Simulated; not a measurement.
The gradient vanishes at this geometry of Si(Me)3(OH) (point group Cs).

```xyz
15

C     -0.1877     1.1996    -1.2928
Si    -0.1931     0.0857     0.2114
C     -0.9596    -1.5657    -0.1815
C      1.5588    -0.1188     0.8377
O     -1.1586     0.7278     1.3999
H      0.4121     0.7685    -2.0996
H      0.2333     2.1827    -1.0621
H     -1.2018     1.3503    -1.6717
H     -0.3983    -2.0865    -0.9619
H     -1.9882    -1.4433    -0.5294
H     -0.9790    -2.2051     0.7046
H      1.5847    -0.7535     1.7272
H      2.1972    -0.5787     0.0778
H      2.0056     0.8446     1.1006
H     -0.9259     1.5922     1.7393
```
Charge 0, spin multiplicity 1.

Task: Minimum or saddle, according to PBE0/def2-TZVP, restricted?

Result: Minimum. Modes (cm⁻¹): 130, 148, 165, 168, 194, 210 (the lowest ones).
